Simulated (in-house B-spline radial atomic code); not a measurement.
# Solving the quasi-particle equation for 5f up of Es VII (Es6+)

Configuration [Rn] 5f7, highest spin, start PBE; correlation leaves out the 14 deepest shells. Computed with a B-spline radial code for spherical atoms: all electrons, scalar-relativistic (spin-free one-electron X2C), finite nucleus, each spin shell either full or empty, empty states to l = 9 with an (l + 1/2)⁻⁴ tail; G0W0 by contour deformation at full frequency.

At the mean-field level ε = -88.488 eV the matrix elements are Σx = -59.497 eV, v_xc = -48.783 eV and Σc(ε) = 0.298 eV, and the slope of the correlation self-energy is dΣc/dω = -0.0531. The quasi-particle energy solves E = ε + Σx − v_xc + Σc(E).

Task: What does the linearised equation give?

Result: Z = 1/(1 − dΣc/dω) = 1/1.0531 = 0.9496. The first-order shift is Σx − v_xc + Σc(ε) = -59.497 − (-48.783) + (0.298) = -10.416 eV, so E ≈ ε + Z × shift = -88.488 + 0.9496 × (-10.416) = -98.379 eV.

Task: How does that compare with the full solution and with static screening?

Result: Solving the equation at full frequency dependence gives E = -98.129 eV, where Σc = 1.074 eV and the weight is 0.867; the linearised value is off by 250 meV. Leaving Z out would give -98.904 eV. Static COHSEX puts -3.427 eV in place of Σc and gives -102.629 eV, 4.50 eV deeper.

Timing: the run behind this took 2 s of wall time on one thread of Arm Neoverse V1. The host was shared, so the time is rough.
